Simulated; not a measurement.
Cd, configuration [Kr] 4d10 5s2.

Calculated with a radial shooting solver on a logarithmic mesh with Libxc functionals: scalar-relativistic Kohn-Sham, exchange-only PBE, spin-polarised, spherical densities, point nucleus.

Energy parts (eV):
part                   energy
total             -152169.549
kinetic            158410.723
electron-nucleus  -368042.002
Hartree             61590.248
exchange            -4128.518

Orbitals (lengths in bohr, moments of r in powers of bohr; <r^-3> diverges for s and p1/2; r(90%) holds 90 % of the orbital's charge):
1s: occ. 2; eigenvalue (eV) -26526.16; r(90%) 0.0546
2s: occ. 2; eigenvalue (eV) -3937.266; r(90%) 0.203
2p: occ. 6; eigenvalue (eV) -3532.845; r(90%) 0.187; <r^-3> 4068
3s: occ. 2; eigenvalue (eV) -732.7722; r(90%) 0.528
3p: occ. 6; eigenvalue (eV) -600.1408; r(90%) 0.537; <r^-3> 735.8
3d: occ. 10; eigenvalue (eV) -392.5720; r(90%) 0.529; <r^-3> 100.8
4s: occ. 2; eigenvalue (eV) -104.8618; r(90%) 1.28
4p: occ. 6; eigenvalue (eV) -65.9095; r(90%) 1.42; <r^-3> 125.1
4d: occ. 10; eigenvalue (eV) -10.7233; r(90%) 2.08; <r^-3> 10.21
5s: occ. 2; eigenvalue (eV) -4.9983; r(90%) 4.57

The highest occupied level is 5s at -4.998 eV. Summed over all electrons, <r^2> = 51.98 bohr^2, which gives a Langevin (diamagnetic) susceptibility term of -41.2 x 10^-6 cm^3/mol. The density falls to 0.001 e/bohr^3 at r = 4.44 bohr. For comparison, the ionisation energy in NIST's Atomic Spectra Database is 8.994 eV (measured). In exact Kohn-Sham theory the highest level is minus the ionisation energy, but local and semilocal functionals leave it too shallow, through self-interaction and a potential that decays too fast; potentials with the right tail come closer.

The calculation behind this took 0.24 s of wall time on one thread (processor not recorded).
